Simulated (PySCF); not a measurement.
Geometry:
| atom | x (Å) | y (Å) | z (Å) |
| --- | --- | --- | --- |
| C1 | -2.802 | -1.709 | 0.216 |
| C2 | -2.032 | -0.617 | 0.281 |
| C3 | -0.621 | -0.676 | 0.159 |
| C4 | 0.584 | -0.629 | 0.067 |
| Si5 | 2.428 | -0.585 | -0.077 |
| C6 | 2.972 | 1.226 | 0.087 |
| C7 | -2.613 | 0.723 | 0.484 |
| N8 | -2.012 | 1.824 | 0.562 |
| H9 | -3.873 | -1.640 | 0.311 |
| H10 | -2.384 | -2.690 | 0.070 |
| H11 | 2.987 | -1.402 | 1.007 |
| H12 | 2.791 | -1.126 | -1.393 |
| H13 | 4.052 | 1.318 | 0.009 |
| H14 | 2.533 | 1.845 | -0.691 |
| H15 | 2.676 | 1.645 | 1.045 |
| H16 | -3.696 | 0.748 | 0.574 |
| H17 | -0.996 | 1.757 | 0.472 |

[PySCF 2.14: σ from GIAO-PBE0/pcSseg-1; GFN2-xTB structure; in vacuum; no relativistic terms; averaged over atoms made equivalent by symmetry, fast rotation or ring inversion; a single conformation]

Scale: ¹³C, ¹H, ²⁹Si vs TMS; NH3 for ¹⁵N (reference shieldings calculated alike).

```tsv
atoms	nucleus	count	δ (ppm)
N8	¹⁵N	1	361.8
H17	¹H	1	11.53
Si5	²⁹Si	1	-68.7
H9	¹H	1	?
H16	¹H	1	7.95
H13/H14/H15	¹H	3	0.45
C6	¹³C	1	-4.5
C4	¹³C	1	105.8
C2	¹³C	1	?
H11/H12	¹H	2	4.62
C1	¹³C	1	139.0
H10	¹H	1	?
C7	¹³C	1	168.5
C3	¹³C	1	?
```

Task: Complete the table.

Result: 
- C2: 135.0 ppm, carbon bonded to 3 C
- C3: 108.5 ppm, carbon bonded to 2 C
- H10: 6.35 ppm, hydrogen on a carbon bonded to C
- H9: 6.03 ppm, hydrogen on a carbon bonded to C

Exchangeable OH/NH protons stand at their gas-phase positions; hydrogen bonding in a real sample shifts them, mostly to higher δ. Shifts are as computed. Against solution values, carbons near 30 ppm lie about +3 ppm off and those near 130 ppm about +5 ppm. Of 1211 compounds with measured shifts, 218 miss one by over three times the rms of a fit or turn the order of signals round; such compounds aren't used in these exercises. Experimental scales use liquid or dissolved standards, which lie at an offset from isolated NH3 (liquid NH3: subtract about 20 ppm). Unscaled 15N shifts of sp2 nitrogen come out 20 to 40 ppm too high even then.

The PBE0/pcSseg-1 NMR shielding run behind this (17 atoms in its input) took 90 s (wall time) on one thread of Intel Xeon at 2.5 GHz, with a peak memory of 0.83 GiB. The host was shared with other jobs, which can slow a run.
